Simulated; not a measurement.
`[CH3][GeH]([F])[GeH3]` + `CC(C)(C)N` → `[CH3][GeH]([F])[NH]C(C)(C)C` + GeH₄  (cleavage of the Ge–Ge bond)

Computed with an electronic-structure code on PBE0-D4/def2-TZVP structures; ΔE is electronic, products minus reactants. CCSD(T)/CBS adds triple-zeta CCSD(T) − MP2 to the extrapolated MP2 energy (def2 sets, frozen cores). DFT in def2-TZVPP. B3LYP here is the variant with VWN-RPA as its local correlation; programs differ in this. For Ge outer-core shells are correlated without core-valence functions, which leaves a few kJ/mol of doubt a bond. Scalar relativity is left out up to krypton. One conformer a species, not always the lowest.

```csv
level,ΔE (kcal/mol),difference from CCSD(T)/CBS
PBE-D4,2.5,3.3
B3LYP-D4,0.5,1.3
ωB97X-V,-0.8,0.0
ωB97M-V,-0.4,0.4
PBE,4.2,5.0
PBE0,3.3,4.1
CCSD/def2-TZVPP,-1.1,-0.3
CCSD(T)/def2-TZVPP,-1.6,-0.8
HF/def2-QZVPP,0.1,0.9
CCSD/CBS(def2),-0.2,0.6
CCSD(T)/CBS,-0.8,0
```

Largest T1 diagnostic among the species: 0.012.

The D4 term adds −2.7 kcal/mol with B3LYP and −1.6 kcal/mol with PBE0; it sums over pairs of atoms, weighted by their polarisabilities, and B3LYP, whose exchange is more repulsive, gets the larger term. In def2-TZVPP, CCSD(T) changes the Hartree–Fock value by −1.7 kcal/mol (the triples alone add −0.5 kcal/mol) and MP2 changes it by −2.4 kcal/mol. From PBE to PBE0 (25 % exact exchange), in def2-TZVPP and without D4, ΔE moves by −0.9 kcal/mol.

CCSD(T)/CBS has its own doubt, a few kJ/mol and more with outer-core shells, so smaller differences from it don't rank the levels.

Wall times of runs on species here (5 to 22 atoms): PBE-D4/def2-TZVPP single point (4 runs), 0.8 to 4.4 s each on 2 to 6 threads, plus one NVIDIA H100 GPU for one of the runs; PBE0-D4/def2-TZVP vibrational analysis (2 runs), 17 s to 5.1 min each on 2 to 4 threads. The processor was AMD EPYC 7R13 (where recorded). Some hosts and some GPUs were shared with other jobs. The program was a development build.
